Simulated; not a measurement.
Neutral darmstadtium, 110 electrons, occupied as [Rn] 5f14 6d8 7s1 6f1 (a chosen configuration; the ground configuration is not known).

Calculated with a radial shooting solver on a logarithmic mesh with Libxc functionals: Dirac Kohn-Sham, PBEsol, spin-unpolarised, spherical densities, finite nucleus; open shells fill j = l - 1/2 first; Fermi nuclear charge, rms radius 6.05 fm (estimated from 0.836 A^(1/3) + 0.57 fm).

Energy parts (eV):
part                       energy
total                 -1225912.19
kinetic                1714347.03
electron-nucleus      -3361761.49
Hartree                 439653.03
exchange-correlation    -18150.76

Orbitals (lengths in bohr, moments of r in powers of bohr; r(max) is where P^2 peaks):
orbital  occ.  eigenvalue (eV)    <1/r>    r(max)
1s1/2       2        -182144.0    177.5  0.005547
2s1/2       2        -36676.46    47.24   0.03589
2p1/2       2        -35722.08    47.79   0.02368
2p3/2       4        -25942.87    28.13   0.03534
3s1/2       2        -9773.181    16.63    0.1031
3p1/2       2        -9304.079    16.67   0.09385
3p3/2       4        -6950.404    11.43    0.1165
3d3/2       4        -6208.981    11.34   0.08816
3d5/2       6        -5797.209    10.53   0.09375
4s1/2       2        -2759.909    7.086    0.2283
4p1/2       2        -2531.058    7.011    0.2225
4p3/2       4        -1865.687    5.228    0.2641
4d3/2       4        -1507.398    5.061    0.2501
4d5/2       6        -1397.783    4.772    0.2609
4f5/2       6        -926.8379    4.556    0.2138
4f7/2       8        -894.8425    4.449    0.2184
5s1/2       2        -702.3062    3.267    0.4560
5p1/2       2        -601.0344    3.165    0.4606
5p3/2       4        -413.3703    2.472    0.5397
5d3/2       4        -265.4018    2.266    0.5597
5d5/2       6        -238.5535    2.146    0.5825
5f5/2       6         -66.0727    1.751    0.6350
5f7/2       8         -60.7118    1.704    0.6480
6s1/2       2        -125.3333    1.428    0.9142
6p1/2       2         -90.1109    1.313    0.9640
6p3/2       4         -53.4571    1.012     1.164
6d3/2       4         -14.9351   0.7348     1.433
6d5/2       4         -12.3144   0.6776     1.525
6f5/2       1          -0.4277  0.06333     16.76
6f7/2       0          -0.4277  0.06332     16.76
7s1/2       1         -14.6106   0.5138     2.168

The highest occupied level is 6f5/2 at -0.428 eV. The density falls to 0.001 e/bohr^3 at r = 4.12 bohr. Summed over all electrons, <r^2> = 400.0 bohr^2, which gives a Langevin (diamagnetic) susceptibility term of -317 x 10^-6 cm^3/mol.

The run behind this needed 0.22 s on one thread (processor not recorded).
